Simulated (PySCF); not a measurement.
An unknown is described by computed data only.

Elements present: C, H, O and P. Monoisotopic mass: 131.0620 u (electron mass counted); charge +1.

* UV, first state: lowest singlet excitation: 4.71 eV (263 nm, f = 0.000) [TDDFT CAM-B3LYP/def2-SVPD]
* NMR, other nuclei: isotropic shieldings of nuclei other than C and H, by class: -353 (1 O), 404 (1 P) ppm [GIAO PBE0/pcSseg-1]
* UV, strongest line: among the 10 lowest singlet transitions: S2 at 6.54 eV (189 nm, f = 0.374) [TDDFT CAM-B3LYP/def2-SVPD]
* 13C NMR: chemical shifts (computed TMS as zero) by class: 209.7 (1 C), 178.4 (1 C), 100.5 (1 C), 42.8 (1 C), 30.9 (1 C), 20.9 (1 C) ppm [GIAO PBE0/pcSseg-1]
* Valence photoelectron: vertical ionisation energy: 14.14 eV [ΔSCF CAM-B3LYP/def2-SVPD]
* Rotational structure: rotational constants A, B, C: 3.819, 0.796, 0.769 GHz [PBE0-D3(BJ)/def2-SVP]

Gas-phase values; electronic properties from PySCF, density fitting. Levels stand in brackets. One conformer (not necessarily the lowest) at the PBE0-D3(BJ)/def2-SVP geometry, without solvent, vibrations or thermal averaging. Each NMR value is the plain mean over a class of atoms that symmetry, rotation or inversion makes alike.

Question: Which formula fits the mass and the elements?

Answer: C6H12OP (calculated 131.0620). No other formula that holds each of these elements comes within 0.0003 u with a fitting electron parity and a possible valence count.

Question: Give a SMILES that accounts for the data.

Answer: Numbering: `[CH3:1]/[CH:2]=[CH:3]\[PH2+:4][CH2:5][C:6]([CH3:7])=[O:8]`. 6 carbons fall into 6 classes; from least to most shielded: ketone carbonyl carbon [C6] (209.7 ppm), alkene CH carbon [C2] (178.4 ppm), alkene CH carbon [C3] (100.5 ppm), sp3 carbon bound to phosphorus [C5] (42.8 ppm), methyl carbon next to a carbonyl [C7] (30.9 ppm), allylic carbon [C1] (20.9 ppm). The other shieldings belong to: -353 ppm, ketone oxygen [O8]; 404 ppm, phosphonium phosphorus [P4]. S1 is mainly HOMO→LUMO+1 (weight 0.74); the largest Löwdin shares of the orbital it empties are 0.44 on the ketone oxygen, 0.11 on an alkene CH carbon, 0.09 on the ketone carbonyl carbon and 0.08 on the sp3 carbon bound to phosphorus, of the orbital it fills 0.37 on the ketone carbonyl carbon, 0.33 on the ketone oxygen, 0.09 on the sp3 carbon bound to phosphorus and 0.07 on the methyl carbon next to a carbonyl. The optimised geometry has point group C1 and is an asymmetric top. Structure: `C/C=C\[PH2+]CC(C)=O`. Computed isomers that give other values at the same levels: `C[PH+]1CCC(=O)CC1` (rotational constant A: 3.419 GHz; this holds for the one conformer computed). The assignments are read from this structure; whether some other isomer fits the data as well wasn't checked.

Conformer computed: `[CH3:1]/[CH:2]=[CH:3]\[PH2+:4][CH2:5][C:6]([CH3:7])=[O:8]`: C2–C3–P4–C5 109°, C3–P4–C5–C6 65°, P4–C5–C6–C7 180°.

Wall times with 20 atoms in the input: PBE0/pcSseg-1 NMR shielding, 67 s; PBE0-D3(BJ)/def2-SVP geometry optimisation (2 runs), 1.7 to 5.2 min each; TDDFT CAM-B3LYP/def2-SVPD, 8.4 min. They ran on one thread of Arm Neoverse V1 or Intel Xeon Platinum 8259CL. Each time covers all that its run computed. The hosts were shared with other jobs, which can slow a run.
